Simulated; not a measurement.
`[SiH3][Si]1(Cl)CN1` + `C[O][Ga]([OH])[Cl]` → `[OH][Ga]([Cl])[O][SiH3]` + `C[Si]1(Cl)CN1`  (redistribution)

Gas-phase electronic energies from the program, PBE0-D4/def2-TZVP geometries. CBS: MP2 limit from def2 TZ/QZ plus the TZ coupled-cluster correction, frozen cores. DFT in def2-TZVPP. B3LYP here is the variant with VWN-RPA as its local correlation; programs differ in this. For Ga outer-core shells are correlated without core-valence functions, which leaves a few kJ/mol of doubt a bond. Scalar relativity is left out up to krypton. One conformer a species, not always the lowest.

`[SiH3][Si]1(Cl)CN1`:

Z-matrix (Å, degrees):
```
Si
Si 1 2.323
H 1 1.486 2 109.4
H 1 1.485 2 108.7 3 120.2
H 1 1.485 2 109.2 3 -119.8
Cl 2 2.061 1 110.6 3 64.6
C 2 1.831 1 129.4 3 -140.0
N 2 1.705 1 119.1 3 -79.7
H 7 1.087 2 125.4 1 -3.2
H 7 1.090 2 115.6 1 -154.6
H 8 1.008 2 130.0 1 131.3
```

`C[O][Ga]([OH])[Cl]`:

Z-matrix (Å, degrees):
```
C
O 1 1.410
H 1 1.094 2 109.4
H 1 1.096 2 113.1 3 -120.7
H 1 1.094 2 109.5 3 118.6
Ga 2 1.765 1 124.1 3 121.4
Cl 6 2.122 2 120.8 1 -0.1
O 6 1.766 2 119.7 1 179.9
H 8 0.961 6 112.4 2 -0.0
```

`[OH][Ga]([Cl])[O][SiH3]`:

Cartesian coordinates in Å:
```
O 0.308 2.583 -1.430
Ga 0.725 1.018 -0.731
Cl 2.698 0.278 -0.901
O -0.514 0.080 0.107
Si -0.618 -1.362 0.881
H -0.614 2.814 -1.291
H -0.369 -2.486 -0.061
H 0.372 -1.443 1.989
H -1.988 -1.483 1.438
```

`C[Si]1(Cl)CN1`:

Cartesian coordinates in Å:
```
C 0.489 -1.483 -0.648
Si -0.572 -0.159 0.088
Cl -2.500 -0.830 0.226
C -0.161 1.612 0.011
N -0.057 0.878 1.324
H 0.104 -1.792 -1.621
H 0.508 -2.361 0.002
H 1.510 -1.114 -0.771
H -0.897 2.413 0.008
H 0.776 1.901 -0.466
H 0.801 0.935 1.847
```

| level | ΔE (kJ/mol) |
| --- | --- |
| r2SCAN | -194.3 |
| B3LYP | -192.3 |
| HF/def2-QZVPP | -221.2 |
| MP2/def2-QZVPP | -215.4 |

(1) What does CCSD(T)/CBS give? (Estimate.)

Largest T1 diagnostic among the species: 0.013.

Answers

(1) The program gave: -202.4 kJ/mol. The listed levels differ from it by 8.1, 10.1, -18.8, -13.0 kJ/mol.

In def2-TZVPP, CCSD(T) changes the Hartree–Fock value by +18.3 kJ/mol (the triples alone add +3.9 kJ/mol) and MP2 changes it by +5.3 kJ/mol. From PBE to PBE0 (25 % exact exchange), in def2-TZVPP and without D4, ΔE moves by −13.9 kJ/mol.

CCSD(T)/CBS has its own doubt, a few kJ/mol and more with outer-core shells, so smaller differences from it don't rank the levels.

Wall-clock times of runs on species here (9 to 11 atoms): PBE0-D4/def2-TZVPP single point (4 runs), 2.9 to 6.5 s each on 2 to 4 threads; MP2/def2-QZVPP single point (4 runs), 6.5 to 21 s each on 2 to 4 threads, plus one NVIDIA H100 GPU for 2 of the runs; PBE0-D4/def2-TZVP relaxation (4 runs), 16 to 36 s each on 2 to 4 threads, plus one NVIDIA H100 GPU for 2 of the runs; CCSD(T)/def2-TZVPP single point (4 runs), 5.5 s to 2.1 min each on 2 to 4 threads, plus one NVIDIA H100 GPU for 2 of the runs; PBE0-D4/def2-TZVP vibrational analysis, 2.6 min on 4 threads. They ran on various AMD EPYC and Intel Xeon processors. The hosts and some GPUs were shared, and the program was a development build.
